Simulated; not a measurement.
Cost and result for the atomization energy of C2H2BrF, SMILES `F/C=C/Br` (6 atoms, 5 bonds).

Cartesian coordinates in Å:
```
F -1.090 1.355 0.605
C -0.484 0.174 0.481
C 0.411 -0.028 -0.468
Br 1.269 -1.679 -0.653
H -0.802 -0.554 1.216
H 0.696 0.733 -1.181
```

The species carries charge 0 and has multiplicity 1. Correlated methods include outer-core shells of Br, which these sets cover unevenly. Scalar relativity is left out up to krypton. The structure was optimised at the PBE0-D4/def2-TZVP level. Program: an electronic-structure code. All runs use 2 threads of an Arm Neoverse V1 on a shared host. Times are those of one run each, without the atoms' runs, and a repeat can differ threefold. Electronic energies, without spin–orbit coupling; frozen cores. CCSD(T)/CBS adds CCSD(T) − MP2 in def2-TZVPP to the MP2 limit, and its time is that of the two runs behind it. T1 = 0.010. With those shells the extrapolation isn't a true limit. B3LYP takes the VWN-RPA correlation (the form of Gaussian; ORCA's B3LYP/G). HSE06 is the plane-wave form, built on full-range PBE exchange.

CCSD(T)/CBS is a level of theory with its own doubt, some kJ/mol a heavy atom from the limit and from the frozen cores, so smaller differences don't rank the functionals.

```csv
level,functions,wall time,atomization (kJ/mol),difference from CCSD(T)/CBS,per bond
revPBE-D4/def2-TZVPP,169,1.9 s,2271.9,24.2,4.8
BLYP-D4/def2-TZVPP,169,2.1 s,2261.3,13.6,2.7
PBE-D4/def2-TZVPP (with forces),169,2.5 s,2348.7,101.0,20.2
BHLYP-D4/def2-TZVPP,169,3 s,2138.6,-109.1,-21.8
HSE06-D4/def2-TZVPP,169,3.3 s,2276.5,28.8,5.8
B3LYP-D4/def2-TZVPP (with forces),169,3.9 s,2241.5,-6.2,-1.2
CCSD(T)/def2-SVP,84,4.5 s,2127.7,-120.0,-24.0
PBE-QIDH/def2-TZVPP,169,5.5 s,2241.6,-6.1,-1.2
r2SCAN-D4/def2-TZVPP (with forces),169,5.5 s,2264.3,16.6,3.3
r2SCANh-D4/def2-TZVPP,169,6 s,2240.1,-7.6,-1.5
MP2/def2-QZVPP,320,23 s,2294.9,47.2,9.4
CCSD(T)/def2-TZVPP,169,81 s,2183.9,-63.8,-12.8
CCSD(T)/CBS(def2),–,100 s,2247.7,0.0,0.0
```

In def2-TZVPP, CCSD(T) changes the Hartree–Fock value by +622.0 kJ/mol (the triples alone add +49.8 kJ/mol) and MP2 changes it by +695.7 kJ/mol; breaking electron pairs costs correlation energy, which Hartree–Fock lacks. Leaving LDA and LC-ωPBE aside and taking each functional with its dispersion term where it has one, the values spread over 210.1 kJ/mol, from BHLYP-D4 to PBE-D4. LDA lies +330.7 kJ/mol from PBE without D4, its usual overbinding. The D4 term adds +16.8 kJ/mol with B3LYP and +8.6 kJ/mol with PBE0; it sums over pairs of atoms, weighted by their polarisabilities, and B3LYP, whose exchange is more repulsive, gets the larger term.
